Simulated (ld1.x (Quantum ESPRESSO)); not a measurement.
Transferability test, TM potential for nobelium (No)

ld1.x (Quantum ESPRESSO) 7.5 input, shortened:

```
&input
   title='No', zed=102., rel=1, dft='PZ', iswitch=3,
   config='[Rn] 5f13 6d1 7s2 7p0'
 /
 &inputp
   pseudotype=2, tm=.true., lloc=0,
   nlcc=.true., rcore=1.05
 /
3
6P  2  1   6.00   0.00  2.15  2.15  0.0
6D  3  2   1.00   0.00  2.24  2.24  0.0
6S  1  0   2.00   0.00  1.30  1.30  0.0
 &test
   configts(1)='6s2 6p6 6d1 7s2 7p0'
 /
```

Occupied shells without a wave of their own: 7s. They enter only through the test configuration that unscreens the potential, and ld1.x also counts them in the model core charge.

Energies are relative to the spin-unpolarised reference configuration 6s2 6p6 6d1 7s2 7p0; without spin polarisation the order of configurations can differ from experiment.

ld1.x takes every shell without a wave as core, so the model core holds the 7s electrons as well and exchange and correlation see them twice. This cancels in the reference configuration, but the file is broken for other ones, and its errors say nothing about a proper core correction.

| valence configuration | charge | ΔE all-electron (eV) | error AE − PS (meV) |
| --- | --- | --- | --- |
| 6s2 6p6 6d1 7s1 7p0 | +1 | 8.113 | -210 |
| 6s2 6p6 6d1 7s0 7p0 | +2 | 22.436 | -778 |
| 6s2 6p6 6d0 7s0 7p0 | +3 | 41.733 | -1512 |
| 6s2 6p5 6d1 7s2 7p0 | +1 | 34.444 | -398 |
| 6s2 6p6 6d2 7s1 7p0 | 0 | 3.718 | -91 |
| 6s2 6p6 6d0 7s2 7p1 | 0 | 0.847 | +8.0 |
| 6s2 6p6 6d1 7s1.5 7p0 | +0.5 | 3.323 | -71 |

The calculation behind this took 3 s of wall time on one thread (processor not recorded).
